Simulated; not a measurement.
Species: the gold ion Au58+. Configuration: [Ar] 3d3. All-electron calculation, scalar-relativistic Kohn-Sham, SCAN, spin-polarised, spherical densities, finite nucleus; open shells are filled with parallel spins first (spin-orbit coupling, left out, can overturn this in heavy ions); meta-GGA in the generalised Kohn-Sham scheme; Fermi nuclear charge, rms radius 5.4371 fm. Program: a radial shooting solver on a logarithmic mesh with Libxc functionals.

Normalised radial functions P(r) = r R(r), r in bohr:

r,2p down
0.001217,0.0317
0.001511,0.0453
0.001875,0.0646
0.002327,0.0922
0.002888,0.1313
0.003585,0.1865
0.004449,0.2640
0.005521,0.3717
0.006798,0.5132
0.008437,0.7105
0.01047,0.9712
0.013,1.3054
0.01613,1.7174
0.02002,2.2003
0.02484,2.7246
0.03083,3.2344
0.03827,3.6435
0.0475,3.8455
0.05895,3.7445
0.07316,3.3008
0.0908,2.5745
0.1127,1.7271
0.1399,0.9634
0.1736,0.4298
0.2154,0.1447
0.2674,0.0345
0.3318,0.0054
0.4118,0.0005
0.5111,0.0000

2p down: eigenvalue -16386.5 eV, 0 radial nodes, <r> = 0.0637 bohr, 90 % of the charge inside 0.104 bohr.

Empty levels of this run are not shown, since the potential may be unsettled where no density lies.

The calculation behind this needed 0.11 s on one thread (processor not recorded).
